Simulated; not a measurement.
Reaction (redistribution): `Cl[SiH2]O[SiH](Cl)Cl` + `N[SiH](C=O)CO` → `O[SiH](Cl)O[SiH2]Cl` + `N[SiH](C=O)CCl`

Program: an electronic-structure code. Geometries: PBE0-D4/def2-TZVP. ΔE: electronic, gas phase. CCSD(T)/CBS is the MP2 limit (def2-TZVPP, def2-QZVPP) plus CCSD(T) − MP2 in def2-TZVPP, frozen cores. Functionals use def2-TZVPP. B3LYP here is the variant with VWN-RPA as its local correlation; programs differ in this. One conformer a species, not always the lowest.

```tsv
level	ΔE (kJ/mol)
r2SCAN-D4	-60.8
B3LYP-D4	-59.2
B3LYP	-56.3
HF/def2-TZVPP	-57.8
MP2/def2-TZVPP	-64.8
HF/def2-QZVPP	-58.1
MP2/def2-QZVPP	-65.3
SCS-MP2/def2-QZVPP	-63.2
```

Q: What does CCSD(T)/CBS give? (Best estimate.)

A: The calculation gave: -62.8 kJ/mol. The listed levels differ from it by 2.0, 3.6, 6.5, 5.0, -2.0, 4.7, -2.5, -0.4 kJ/mol.

Largest T1 diagnostic among the species: 0.013.

In def2-TZVPP, CCSD(T) changes the Hartree–Fock value by −4.1 kJ/mol (the triples alone add −1.2 kJ/mol) and MP2 changes it by −6.9 kJ/mol.

CCSD(T)/CBS has its own doubt, a few kJ/mol and more with outer-core shells, so smaller differences from it don't rank the levels.

Wall times of runs on species here (9 to 13 atoms): PBE0-D4/def2-TZVPP single point (4 runs), 1.6 to 4.1 s each; PBE0-D4/def2-TZVP relaxation (4 runs), 23 to 30 s each. They ran on one NVIDIA H100 GPU, with 2 threads of AMD EPYC 7R13. The hosts and some GPUs were shared, so the times are rough. The program was a development build.
